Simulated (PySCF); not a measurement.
Isomers of C7H18OSi. Computed with PBE0-D3(BJ)/def2-SVP geometry optimisation, gas phase in PySCF. Energies are electronic, without zero-point or thermal terms, for one conformer each. No frequencies were run at this level. Point groups hold within 0.08 Å.

**Question.** Rank from lowest to highest electronic energy at this level (kJ/mol).
A. `[CH3:1][CH:2]([CH3:3])[O:4][SiH2:5][C:6]([CH3:7])([CH3:8])[CH3:9]` with C1–C2–O4–Si5 -156°, C2–O4–Si5–C6 166°
B. `[CH3:1][CH2:2][CH2:3][CH2:4][O:5][Si:6]([CH3:7])([CH3:8])[CH3:9]` with C1–C2–C3–C4 -179°, C2–C3–C4–O5 60°, C3–C4–O5–Si6 -172°

**Answer.** B (0.0), A (81.5).

```
              SMILES      E (Eh)  E rel (kJ/mol)  dipole (D)  point group       A, B, C (MHz)
    CCCCO[Si](C)(C)C  -641.50499             0.0        1.02           C1  2314, 582.5, 558.1
CC(C)O[SiH2]C(C)(C)C  -641.47396            81.5        0.49           C1  2538, 679.5, 634.3
```

Cost: of two timed runs behind this (PBE0-D3(BJ)/def2-SVP geometry optimisation; inputs of 27 atoms), the shorter needed 5.3 min of wall time and the longer 7.5 min, on one thread of Arm Neoverse N1 or Intel Xeon Platinum 8488C. The hosts were shared with other jobs.
